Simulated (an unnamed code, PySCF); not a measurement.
C₂H₄BFO₂, SMILES O[C@@H]1COB1F. Atoms are numbered in the order given.

```xyz
10

O      1.6507    -1.1779    -0.0633
C      0.3770    -0.7713     0.3309
C     -0.8287    -0.9903    -0.6164
O     -1.3008     0.3807    -0.4959
B     -0.2079     0.7091     0.2381
F      0.1108     1.9227     0.6357
H      2.0158    -0.5334    -0.6761
H      0.1706    -1.2276     1.3140
H     -0.5298    -1.2112    -1.6529
H     -1.6078    -1.6957    -0.2893
```
Charge 0, spin multiplicity 1.

The structure is a stationary point at PBE0-D3(BJ)/def2-SVP. The structure was generated by enumeration; whether it is a known compound was not checked. Other conformers were not sampled.

Two levels are set side by side: PBE-D3(BJ)/def2-SVP (unnamed code) and PBE0-D3(BJ)/def2-SVP (unnamed code). Each level has its own optimised geometry; the coordinates shown are those of the second. Frequencies come from the Hessian of PySCF at each geometry. Differences are taken from unrounded values.

```json
[
 {"quantity": "mean bond length (Å)", "PBE0-D3(BJ)": "1.293", "PBE-D3(BJ)": "1.305", "PBE-D3(BJ) minus PBE0-D3(BJ)": "0.012"},
 {"quantity": "bond O1–C2 (Å)", "PBE0-D3(BJ)": "1.394", "PBE-D3(BJ)": "1.409", "PBE-D3(BJ) minus PBE0-D3(BJ)": "0.015"},
 {"quantity": "bond C2–C3 (Å)", "PBE0-D3(BJ)": "1.549", "PBE-D3(BJ)": "1.561", "PBE-D3(BJ) minus PBE0-D3(BJ)": "0.012"},
 {"quantity": "bond C2–B5 (Å)", "PBE0-D3(BJ)": "1.594", "PBE-D3(BJ)": "1.602", "PBE-D3(BJ) minus PBE0-D3(BJ)": "0.008"},
 {"quantity": "bond C3–O4 (Å)", "PBE0-D3(BJ)": "1.455", "PBE-D3(BJ)": "1.476", "PBE-D3(BJ) minus PBE0-D3(BJ)": "0.021"},
 {"quantity": "bond O4–B5 (Å)", "PBE0-D3(BJ)": "1.357", "PBE-D3(BJ)": "1.371", "PBE-D3(BJ) minus PBE0-D3(BJ)": "0.014"},
 {"quantity": "bond B5–F6 (Å)", "PBE0-D3(BJ)": "1.316", "PBE-D3(BJ)": "1.328", "PBE-D3(BJ) minus PBE0-D3(BJ)": "0.012"},
 {"quantity": "bond O1–H7 (Å)", "PBE0-D3(BJ)": "0.961", "PBE-D3(BJ)": "0.973", "PBE-D3(BJ) minus PBE0-D3(BJ)": "0.012"},
 {"quantity": "bond C2–H8 (Å)", "PBE0-D3(BJ)": "1.103", "PBE-D3(BJ)": "1.112", "PBE-D3(BJ) minus PBE0-D3(BJ)": "0.009"},
 {"quantity": "bond C3–H9 (Å)", "PBE0-D3(BJ)": "1.101", "PBE-D3(BJ)": "1.110", "PBE-D3(BJ) minus PBE0-D3(BJ)": "0.009"},
 {"quantity": "bond C3–H10 (Å)", "PBE0-D3(BJ)": "1.101", "PBE-D3(BJ)": "1.110", "PBE-D3(BJ) minus PBE0-D3(BJ)": "0.009"},
 {"quantity": "highest harmonic wavenumber (cm⁻¹)", "PBE0-D3(BJ)": "3899", "PBE-D3(BJ)": "3719", "PBE-D3(BJ) minus PBE0-D3(BJ)": "-180"},
 {"quantity": "mean harmonic wavenumber (cm⁻¹)", "PBE0-D3(BJ)": "1308", "PBE-D3(BJ)": "1256", "PBE-D3(BJ) minus PBE0-D3(BJ)": "-51"},
 {"quantity": "zero-point energy (kcal/mol)", "PBE0-D3(BJ)": "44.87", "PBE-D3(BJ)": "43.10", "PBE-D3(BJ) minus PBE0-D3(BJ)": "-1.76"}
]
```

GGA bonds tend to be longer and softer than those of functionals with exact exchange. Differences between two approximate levels are no errors against the true value.
